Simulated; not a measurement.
All-electron atom: the astatine ion At+ in [Hg] 6p4. Method: Dirac Kohn-Sham, PBE, spin-unpolarised, spherical densities, point nucleus; open shells fill j = l - 1/2 first; computed with a radial shooting solver on a logarithmic mesh with Libxc functionals.

Normalised radial functions P(r) = r R(r) (large component), r in bohr:

r,5p1/2,5p3/2,5d3/2
0.001467,0.0224,0.0042,0.0001
0.001988,0.0306,0.0073,0.0002
0.002694,0.0424,0.0125,0.0004
0.003652,0.0594,0.0214,0.0007
0.004949,0.0837,0.0361,0.0015
0.006654,0.1169,0.0588,0.0030
0.009018,0.1631,0.0943,0.0063
0.01222,0.2219,0.1454,0.0130
0.01656,0.2879,0.2120,0.0265
0.02245,0.3446,0.2847,0.0522
0.03042,0.3575,0.3372,0.0983
0.04123,0.2771,0.3209,0.1722
0.05588,0.0640,0.1794,0.2718
0.07573,-0.2486,-0.0982,0.3672
0.1026,-0.4888,-0.3953,0.3846
0.1391,-0.3913,-0.4522,0.2269
0.1885,0.1293,-0.0731,-0.1263
0.2555,0.6704,0.5119,-0.4915
0.3463,0.5654,0.6554,-0.5274
0.4693,-0.2907,0.0108,-0.0629
0.636,-1.1400,-0.8962,0.6336
0.8551,-1.2576,-1.2438,1.0582
1.159,-0.7695,-0.9050,0.9912
1.571,-0.2752,-0.3886,0.6143
2.129,-0.0550,-0.0970,0.2596
2.885,-0.0054,-0.0127,0.0713
3.91,-0.0002,-0.0007,0.0114
5.299,0.0000,0.0000,0.0009
7.181,0.0000,0.0000,0.0000

5p1/2: eigenvalue -146.96 eV, 3 radial nodes at r = 0.0598, 0.177, 0.430 bohr, <r> = 0.835 bohr, 90 % of the charge inside 1.20 bohr. 5p3/2: eigenvalue -117.15 eV, 3 radial nodes at r = 0.0688, 0.196, 0.471 bohr, <r> = 0.921 bohr, 90 % of the charge inside 1.32 bohr. 5d3/2: eigenvalue -50.152 eV, 2 radial nodes at r = 0.171, 0.483 bohr, <r> = 1.10 bohr, 90 % of the charge inside 1.64 bohr.

Timing: the calculation behind this took 0.18 s of wall time on one thread (processor not recorded).
